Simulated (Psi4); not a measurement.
CH$_{5}$F$_{2}$GaS (SMILES S.[CH3][Ga]([F])[F]), singlet, at a GFN2-xTB geometry (such geometries of metal compounds can be far from the true shape).

The Psi4 input:
```
memory 2 GB

molecule {
0 1
Ga    0.21715061    0.48828606    0.10962516
F     1.78780479   -0.34152341    0.03916066
F    -0.43117194    0.27001570    1.74999396
C    -0.29699935    2.01574916   -1.09932474
H    -1.36057404    2.21520950   -0.99162410
H    -0.07048329    1.75128814   -2.12965515
H     0.26501598    2.90847611   -0.82878791
S    -0.94264917   -1.82234926   -0.57618193
H     0.27576167   -2.34779991   -0.46197920
H    -1.18670198   -1.95737900    0.72613449
}

set {
  basis sto-3g
}

energy('pbe0')
print_variables()
```

What total energy does PBE0/STO-3G in Psi4 give?

-2532.8916 Eh

Estimate the dipole moment that PBE0/STO-3G returns for this input.

3.42 D

What number of basis functions does PBE0/STO-3G give?

47

Predict the nuclear repulsion energy from PBE0/STO-3G.

481.1746 Eh
